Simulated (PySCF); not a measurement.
Theory: delta-SCF UKS SCAN, pcX-2 on the ionised atom, pcseg-1 elsewhere, spin-free X2C (PySCF). Geometries: GFN2-xTB; isolated species, one conformer each. Kα1 is taken as the energy difference of the 1s-hole and 2p3/2-hole states at the ground state's geometry. For 2p shells one spin-free hole was relaxed; a mean-field spin–orbit operator and the ground-state splitting of the three 2p orbitals were then diagonalised within the shell. The shell's mean is (2 × 2p3/2 + 2p1/2)/3, and the degeneracies 2j + 1 give areas of 2:1.

```json
{"site": "silicon in `[SiH3]C1C=C1`", "Si 2p3/2 (eV)": "106.28"}
{"site": "silicon in `CC#C[SiH3]`", "Si 2p3/2 (eV)": "106.91"}
{"site": "silicon in `CSC[SiH2]F`", "Si 2p3/2 (eV)": "107.87"}
```

**Question.** What are the Si 1s binding energies, and the Kα1 emission energies that follow?

**Answer.** 
```
                     site     bonded to  1s (eV)  2p3/2 (eV)  Kα1 = 1s − 2p3/2 (eV)
silicon in `[SiH3]C1C=C1`     C and 3 H  1845.99      106.28                1739.71
  silicon in `CC#C[SiH3]`     C and 3 H  1846.72      106.91                1739.81
  silicon in `CSC[SiH2]F`  F, C and 2 H  1847.75      107.87                1739.88
```

Ranges: 1s 1.76 eV, 2p3/2 1.59 eV, Kα1 0.17 eV. A straight-line fit of 1s on 2p3/2 has slope 1.11.

Run times: 3 timed runs behind this (inputs of 10 to 12 atoms) needed 16 s to 2.6 min of wall time each, on one thread of Arm Neoverse N1 or Intel Xeon at 2.5 GHz (where recorded). Some hosts were shared with other jobs.
